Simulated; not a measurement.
Relaxation of [In(Et)2]+ (multiplicity 1). Method: PBE0/def2-TZVP with def2 ECPs, unrestricted as run.

Input:
```yaml
crystal:
  periodic: [false, false, false]
  atoms:
    - { symbol: In, position_ang: [-0.0062, 0.0554, 0.0338] }
    - { symbol: C, position_ang: [-0.2888, -0.7378, 2.301] }
    - { symbol: C, position_ang: [0.2384, -2.178, 2.4132] }
    - { symbol: H, position_ang: [-1.3478, -0.6144, 2.476] }
    - { symbol: H, position_ang: [0.314, 0.0192, 2.842] }
    - { symbol: H, position_ang: [1.2761, -2.2524, 2.1772] }
    - { symbol: H, position_ang: [-0.3123, -2.8196, 1.7763] }
    - { symbol: H, position_ang: [0.0733, -2.4737, 3.453] }
    - { symbol: C, position_ang: [0.2344, 0.7696, -2.2872] }
    - { symbol: C, position_ang: [-0.2058, 2.1579, -2.4368] }
    - { symbol: H, position_ang: [-0.329, -0.0497, -2.8308] }
    - { symbol: H, position_ang: [1.3349, 0.5809, -2.426] }
    - { symbol: H, position_ang: [0.3619, 2.8455, -1.8455] }
    - { symbol: H, position_ang: [-1.2466, 2.2584, -2.1611] }
    - { symbol: H, position_ang: [-0.0964, 2.4387, -3.485] }
basis:
  gaussian: { orbitals: def2-TZVP }
hamiltonian:
  xc: pbe0
total_charge: 1
magnetization:
  spin_polarized: true
  initial_magnetization: 0
relax:
  f_tol: 0.004
  max_steps: 150
  escape_saddle: false
```

Output:

```
[...]
integrals: 0.17 GiB planned
1641 factors; their error is unknown
mean field: 1.95 GiB planned
mean field evaluation 1: about -9445.1438 eV, gradient 7.5e1 eV
mean field evaluation 2: about -9324.9132 eV, gradient 1.3e2 eV
mean field evaluation 4: about -9473.5055 eV, gradient 8.9e0 eV
mean field evaluation 8: about -9473.8411 eV, gradient 2.7e-1 eV
mean field evaluation 16: about -9473.8662 eV, gradient 5.2e-3 eV
mean field -9473.86618699 eV, -348.1581607549 hartree, gradient 7.9e-6 eV, S^2 0.000000; 1 other end points of the search recorded, 0 dependent functions left out
the calculation of the forces begins
reference -9473.86622354 eV, -348.1581620981 hartree; 27, 27 occupied and 207, 207 virtual orbitals, 1641 factors
relax step   1: F+E_penalty+E_count = -9473.86618699 eV  Δ(F+E_penalty+E_count) = +0.000e0 eV  max|allowed force component| = 2.709e0 eV/Å  Δτ_max = 0.0000 Å  (49 SCF iters, accepted)
these checks for a lower state are left out or cut short: starts, cluster_reference, orbital_swaps, neighbouring_geometries, increment
integrals: 0.17 GiB planned
1641 factors; their error is unknown
mean field: 1.98 GiB planned
mean field evaluation 32: about -9474.4669 eV, gradient 3.5e-3 eV
mean field -9474.46685117 eV, -348.1802347561 hartree, gradient 7.5e-5 eV, S^2 0.000000; 0 other end points of the search recorded, 0 dependent functions left out
the calculation of the forces begins
reference -9474.46688732 eV, -348.1802360849 hartree; 27, 27 occupied and 207, 207 virtual orbitals, 1641 factors
relax step   2: F+E_penalty+E_count = -9474.46685117 eV  Δ(F+E_penalty+E_count) = -6.007e-1 eV  max|allowed force component| = 1.293e0 eV/Å  Δτ_max = 0.1944 Å  (35 SCF iters, accepted)
these checks for a lower state are left out or cut short: starts, cluster_reference, orbital_swaps, neighbouring_geometries, increment
integrals: 0.17 GiB planned
1641 factors; their error is unknown
mean field: 2.01 GiB planned
mean field -9474.56238431 eV, -348.1837455343 hartree, gradient 7.9e-5 eV, S^2 0.000000; 0 other end points of the search recorded, 0 dependent functions left out
the calculation of the forces begins
reference -9474.56242020 eV, -348.1837468531 hartree; 27, 27 occupied and 207, 207 virtual orbitals, 1641 factors
relax step   3: F+E_penalty+E_count = -9474.56238431 eV  Δ(F+E_penalty+E_count) = -9.553e-2 eV  max|allowed force component| = 5.815e-1 eV/Å  Δτ_max = 0.1984 Å  (33 SCF iters, accepted)
these checks for a lower state are left out or cut short: starts, cluster_reference, orbital_swaps, neighbouring_geometries, increment
integrals: 0.17 GiB planned
1641 factors; their error is unknown
mean field: 2.00 GiB planned
mean field -9474.62171021 eV, -348.1859257210 hartree, gradient 2.1e-5 eV, S^2 0.000000; 0 other end points of the search recorded, 0 dependent functions left out
the calculation of the forces begins
reference -9474.62174591 eV, -348.1859270330 hartree; 27, 27 occupied and 207, 207 virtual orbitals, 1641 factors
relax step   4: F+E_penalty+E_count = -9474.62171021 eV  Δ(F+E_penalty+E_count) = -5.933e-2 eV  max|allowed force component| = 1.972e-1 eV/Å  Δτ_max = 0.0861 Å  (33 SCF iters, accepted)
these checks for a lower state are left out or cut short: starts, cluster_reference, orbital_swaps, neighbouring_geometries, increment
integrals: 0.17 GiB planned
1641 factors; their error is unknown
mean field: 2.00 GiB planned
mean field -9474.62501522 eV, -348.1860471777 hartree, gradient 2.6e-5 eV, S^2 0.000000; 0 other end points of the search recorded, 0 dependent functions left out
the calculation of the forces begins
reference -9474.62505089 eV, -348.1860484886 hartree; 27, 27 occupied and 207, 207 virtual orbitals, 1641 factors
relax step   5: F+E_penalty+E_count = -9474.62501522 eV  Δ(F+E_penalty+E_count) = -3.305e-3 eV  max|allowed force component| = 3.629e-2 eV/Å  Δτ_max = 0.0221 Å  (33 SCF iters, accepted)
these checks for a lower state are left out or cut short: starts, cluster_reference, orbital_swaps, neighbouring_geometries, increment
integrals: 0.17 GiB planned
1641 factors; their error is unknown
mean field: 2.00 GiB planned
mean field -9474.62513447 eV, -348.1860515603 hartree, gradient 2.6e-5 eV, S^2 0.000000; 0 other end points of the search recorded, 0 dependent functions left out
the calculation of the forces begins
reference -9474.62517014 eV, -348.1860528709 hartree; 27, 27 occupied and 207, 207 virtual orbitals, 1641 factors
relax step   6: F+E_penalty+E_count = -9474.62513447 eV  Δ(F+E_penalty+E_count) = -1.193e-4 eV  max|allowed force component| = 1.304e-3 eV/Å  Δτ_max = 0.0050 Å  (33 SCF iters, accepted)
integrals: 0.17 GiB planned
1641 factors; their error is unknown
mean field: 2.00 GiB planned
mean field evaluation 64: about -9474.6014 eV, gradient 3.7e-1 eV
mean field -9474.62513447 eV, -348.1860515602 hartree, gradient 8.2e-5 eV, S^2 0.000000; 1 other end points of the search recorded, 0 dependent functions left out
the calculation of the forces begins
reference -9474.62517014 eV, -348.1860528709 hartree; 27, 27 occupied and 207, 207 virtual orbitals, 1641 factors
Total energy: -9474.62517014 eV, -348.1860528709 hartree
Atom 0 at    -0.001173     0.001034     0.000961 Å, force     0.000648    -0.000683    -0.000432 eV/Å
Atom 1 at    -0.238256    -0.630440     2.013232 Å, force     0.000386     0.000032    -0.001304 eV/Å
Atom 2 at     0.223206    -2.060948     2.263879 Å, force    -0.000355     0.000755    -0.000064 eV/Å
Atom 3 at    -1.299734    -0.491581     2.236147 Å, force    -0.000250     0.000537    -0.000058 eV/Å
Atom 4 at     0.319178     0.096228     2.610706 Å, force    -0.000209     0.000462     0.000205 eV/Å
Atom 5 at     1.285203    -2.202508     2.056400 Å, force     0.000166    -0.000241    -0.000024 eV/Å
Atom 6 at    -0.340260    -2.792311     1.682053 Å, force     0.000229    -0.000213    -0.000331 eV/Å
Atom 7 at     0.068142    -2.302809     3.318439 Å, force    -0.000141    -0.000272     0.000204 eV/Å
Atom 8 at     0.238492     0.630965    -2.011489 Å, force    -0.000168     0.000483     0.000253 eV/Å
Atom 9 at    -0.223753     2.060627    -2.265364 Å, force     0.000204    -0.001182     0.000635 eV/Å
Atom 10 at    -0.316588    -0.097071    -2.609505 Å, force     0.000324    -0.000453     0.000481 eV/Å
Atom 11 at     1.300716     0.493007    -2.231635 Å, force    -0.000226    -0.000584     0.000109 eV/Å
Atom 12 at     0.336360     2.793278    -1.681933 Å, force    -0.000162     0.000601     0.000104 eV/Å
Atom 13 at    -1.286759     2.200853    -2.062277 Å, force    -0.000194     0.000529     0.000238 eV/Å
Atom 14 at    -0.064675     2.301676    -3.319514 Å, force    -0.000251     0.000229    -0.000018 eV/Å
Dipole moment:    -0.000051     0.000031     0.000246 e Å
```

Vibrations at the relaxed geometry, end of the output:

```
Atom 8 at     0.238492     0.630965    -2.011489 Å, force    -0.000200     0.000500     0.000337 eV/Å
Atom 9 at    -0.223753     2.060627    -2.265364 Å, force     0.000218    -0.001188     0.000601 eV/Å
Atom 10 at    -0.316588    -0.097071    -2.609505 Å, force     0.000335    -0.000460     0.000484 eV/Å
Atom 11 at     1.300716     0.493007    -2.231635 Å, force    -0.000221    -0.000601     0.000113 eV/Å
Atom 12 at     0.336360     2.793278    -1.681933 Å, force    -0.000172     0.000599     0.000110 eV/Å
Atom 13 at    -1.286759     2.200853    -2.062277 Å, force    -0.000200     0.000545     0.000244 eV/Å
Atom 14 at    -0.064675     2.301676    -3.319514 Å, force    -0.000252     0.000225    -0.000014 eV/Å
Dipole moment:    -0.000051     0.000031     0.000246 e Å
Vibrations: -10.74 59.27 98.28 173.66 214.97 236.46 265.85 442.74 537.88 630.82 682.04 940.15 965.96 973.87 976.37 1022.94 1044.21 1202.29 1209.53 1245.73 1250.41 1416.50 1416.68 1434.83 1437.60 1488.08 1488.18 1491.71 1491.92 3057.39 3057.50 3066.14 3066.47 3116.85 3117.49 3127.78 3127.90 3143.45 3143.85 cm⁻¹, zero-point energy 3.525102 eV
```

Outcome: the intended bonds are there, in a shape that is linear; not proven a minimum (small imaginary modes left: 11i cm⁻¹). Spin–orbit coupling is left out, which matters for heavy atoms. No other multiplicity that converged ends lower. <S²> = 0.00. Bonds are judged by distance (1.2 times the sum of covalent radii, 1.32 for bridging hydrogen, 1.5 where pieces are held stiffly; atoms across a flat four-ring of two O, N, S or halogen bridges, and doubly bridged s-block atoms, are not joined).
